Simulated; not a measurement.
Reactions of C₃H₁₀N₂ (`CNCNC`).

Calculated with an electronic-structure code (gas phase, PBE0-D4/def2-TZVP geometries, no zero-point term in ΔE). CCSD(T)/CBS adds triple-zeta CCSD(T) − MP2 to the extrapolated MP2 energy (def2 sets, frozen cores). This one scheme is used for every species. DFT in def2-TZVPP. For Ge, Se outer-core shells are correlated without core-valence functions, which leaves a few kJ/mol of doubt a bond. Scalar relativity is left out up to krypton. Each species was taken in one conformer, which may not be the lowest.

```tsv
reaction	MP2/CBS(def2) (kJ/mol)	HF/CBS(def2) (kJ/mol)	PBE0-D4 (kJ/mol)	B2PLYP (kJ/mol)	CCSD(T)/CBS(def2) (kJ/mol)
`CNCNC` + H₂ → `CNC` + CH₃NH₂	-63	-87	-66	-72	-66
`CNCNC` + `C[SiH](O)[SiH3]` → `CO[SiH](C)[SiH3]` + `CNCN`	25	16	21	19	22
`CNCNC` + `NB(N)O` → `CNB(N)O` + `CNCN`	6	7	3	4	5
`CNCNC` + H₂Se → `CNC[SeH]` + CH₃NH₂	-9	2	-2	-4	-4
`CNCNC` + `[OH][GeH]` → `C[O][GeH]` + `CNCN`	23	15	18	16	19
```

Largest T1 diagnostic: 0.016, for `C[O][GeH]`.

Wall-clock times of runs on species here: PBE0-D4/def2-TZVP vibrational analysis (9 runs), 0.15 s to 2.9 min each. They ran on 2 to 4 threads of AMD EPYC 7R13 or Arm Neoverse V1 (where recorded). Some shared hosts; development build.
